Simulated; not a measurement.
Consider the ligand exchange at the Si–Se bond: `C[SiH2][Se][SiH3]` + `CC=N` → `C/C=N\[SiH2]C` + `[SiH3][SeH]`.

Computed with an electronic-structure code on PBE0-D4/def2-TZVP structures; ΔE is electronic, products minus reactants. CBS: MP2 limit from def2 TZ/QZ plus the TZ coupled-cluster correction, frozen cores. Functionals use def2-TZVPP. HSE06 is defined as in plane-wave codes. For Se outer-core shells are correlated without core-valence functions, which leaves a few kJ/mol of doubt a bond. Scalar relativity is left out up to krypton. One conformer a species, not always the lowest.

| level | ΔE (kcal/mol) | difference from CCSD(T)/CBS |
| --- | --- | --- |
| B97M-V | 6.9 | -2.4 |
| HSE06-D4 | 9.7 | 0.4 |
| BHLYP-D4 | 7.7 | -1.6 |
| ωB97X-V | 8.2 | -1.1 |
| BHLYP | 6.2 | -3.1 |
| LC-ωPBE | 8.5 | -0.8 |
| HF/def2-TZVPP | 6.1 | -3.2 |
| SCS-MP2/def2-TZVPP | 8.3 | -1.0 |
| SCS-MP2/def2-QZVPP | 8.5 | -0.8 |
| MP2/CBS(def2) | 9.9 | 0.6 |
| CCSD(T)/CBS | 9.3 | 0 |

Largest T1 diagnostic among the species: 0.012.

At CCSD(T), def2-SVP lies −0.7 kcal/mol from the extrapolated value and def2-TZVPP −0.7 kcal/mol. In def2-TZVPP, CCSD(T) changes the Hartree–Fock value by +2.5 kcal/mol (the triples alone add +0.4 kcal/mol) and MP2 changes it by +3.1 kcal/mol.

CCSD(T)/CBS has its own doubt, a few kJ/mol and more with outer-core shells, so smaller differences from it don't rank the levels.

Wall-clock times of runs on species here (6 to 14 atoms): PBE0-D4/def2-TZVPP single point (4 runs), 1.1 to 5.5 s each; CCSD(T)/def2-SVP single point (4 runs), 0.8 to 9 s each; MP2/def2-QZVPP single point (4 runs), 6.5 to 36 s each; CCSD(T)/def2-TZVPP single point (4 runs), 10 s to 5.1 min each. They ran on 2 to 4 threads of Arm Neoverse V1 or Arm Neoverse V2 (where recorded). Some hosts were shared with other jobs. The program was a development build.
